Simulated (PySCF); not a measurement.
## Ce(CN)3 at several levels of theory

Computed with PySCF 2.14.0 (density fitting, no spin-orbit coupling) at the geometry relaxed with PBE0:

```xyz
7
Ce(CN)3 (singlet in the valence; each metal's 4f electrons, 1 of them, lie in its core potential, out of spins and levels)
Ce    0.0000    0.0000    0.0000
C     2.4613    0.0000    0.0000
N     3.6283    0.0000    0.0000
C    -1.2306    2.1315    0.0000
N    -1.8142    3.1422    0.0000
C    -1.2306   -2.1315    0.0000
N    -1.8142   -3.1422    0.0000
```

| level | basis | state | HOMO (eV) | gap (eV) | charge on Ce1 (e) | population of f-type functions on Ce1 (polarisation alone where 4f lies in the core) | dipole about the centre of mass (D) | largest force component (eV/Å) |
| --- | --- | --- | --- | --- | --- | --- | --- | --- |
| PBE0 | Ce lcecp-1-SVP with ECP47, C def2-SVP, N def2-SVP | singlet | -9.60 | 5.93 | 1.49 | 0.04 | 0.00 | 0.00 |
| PBE0 | Ce lcecp-1-TZVP with ECP47, C def2-TZVP, N def2-TZVP | singlet | -9.69 | 5.96 | 1.86 | 0.05 | 0.00 | 0.92 |

In the lcecp rows the 4f levels are missing from HOMO and gap, and the state counts the valence alone.

Charges are Mulliken's, which hang on the basis. The relaxation used the grid (50, 194), these runs (75, 302) or, all-electron (x2c bases, spin-free X2C Hamiltonian), (99, 590).

Q: A further run in the first row's basis gives HOMO (eV) -9.29, gap (eV) 5.32, charge on Ce1 (e) 1.40, population of f-type functions on Ce1 (polarisation alone where 4f lies in the core) 0.04, dipole about the centre of mass (D) 0.00, largest force component (eV/Å) 0.21. Which level was it?
A. HF
B. B3LYP

A: B. The others give HOMO -12.82 eV (HF).

In the first row's basis the gap widens with exact exchange: 5.3 to 5.9 eV for B3LYP, PBE0 (a fixed share); 11.6 eV for Hartree–Fock (rising or full at long range).

A frequency check found unstable modes (1, the lowest at -32 cm⁻¹), so the relaxed geometry is a saddle point, or these are noise. An lcecp potential fixes the number of 4f electrons, so in runs with it no electron can move into or out of that shell.

Run times: 4 timed runs behind this (inputs of 7 atoms) took 3.1 to 18 s of wall time each, on 2 threads of Intel Xeon Platinum 8488C (Sapphire Rapids). The hosts were shared with other jobs, which can slow a run.
